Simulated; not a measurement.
Isolated molecules relaxed with PBE0-D4/def2-TZVP; ΔE leaves out vibrations. CCSD(T)/CBS is the MP2 limit (def2-TZVPP, def2-QZVPP) plus CCSD(T) − MP2 in def2-TZVPP, frozen cores. This one scheme is used for every species. Functionals use def2-TZVPP. B3LYP here is the variant with VWN-RPA as its local correlation; programs differ in this. Open shells (•) are unrestricted, without spin–orbit coupling. Elements past krypton have def2 core potentials. For I outer-core shells are correlated without core-valence functions, which leaves a few kJ/mol of doubt a bond.

Consider the hydrogen abstraction from a C–H bond: `FC(F)I` + `[SiH3]`• → `F[C](F)I`• + SiH₄.

| level | ΔE (kJ/mol) | difference from CCSD(T)/CBS |
| --- | --- | --- |
| BLYP-D4 | 24.6 | -14.8 |
| r2SCAN-D4 | 30.1 | -9.3 |
| PBE0-D4 | 36.3 | -3.1 |
| B3LYP-D4 | 28.2 | -11.2 |
| ωB97X-V | 27.0 | -12.4 |
| revPBE | 30.5 | -8.9 |
| BLYP | 23.3 | -16.1 |
| r2SCAN | 30.0 | -9.4 |
| PBE0 | 35.8 | -3.6 |
| B3LYP | 27.3 | -12.1 |
| r2SCAN0 | 31.6 | -7.8 |
| BHLYP | 27.8 | -11.6 |
| CCSD/def2-TZVPP | 38.3 | -1.1 |
| HF/def2-QZVPP | 22.4 | -17.0 |
| MP2/CBS(def2) | 49.2 | 9.8 |
| CCSD/CBS(def2) | 39.0 | -0.4 |
| CCSD(T)/CBS | 39.4 | 0 |

Largest T1 diagnostic among the species: 0.015.

From BLYP to BHLYP (50 % exact exchange), in def2-TZVPP and without D4, ΔE moves by +4.6 kJ/mol. In def2-TZVPP, CCSD(T) changes the Hartree–Fock value by +15.4 kJ/mol (the triples alone add +0.4 kJ/mol) and MP2 changes it by +25.1 kJ/mol.

CCSD(T)/CBS has its own doubt, a few kJ/mol and more with outer-core shells, so smaller differences from it don't rank the levels.

Wall-clock times of runs on species here (4 to 5 atoms): BLYP-D4/def2-TZVPP single point (4 runs), 0.5 to 1.9 s each; B3LYP-D4/def2-TZVPP single point (4 runs), 0.65 to 2.9 s each; wB97X-V/def2-TZVPP single point (4 runs), 1.9 to 7 s each; PBE0-D4/def2-TZVP relaxation (4 runs), 2 to 29 s each; CCSD(T)/def2-QZVPP single point (2 runs), 12 to 18 s each; PBE0-D4/def2-TZVP vibrational analysis (4 runs), 9 to 56 s each. They ran on 2 threads of AMD EPYC 7R13 (where recorded). Some hosts were shared, and the program was a development build.
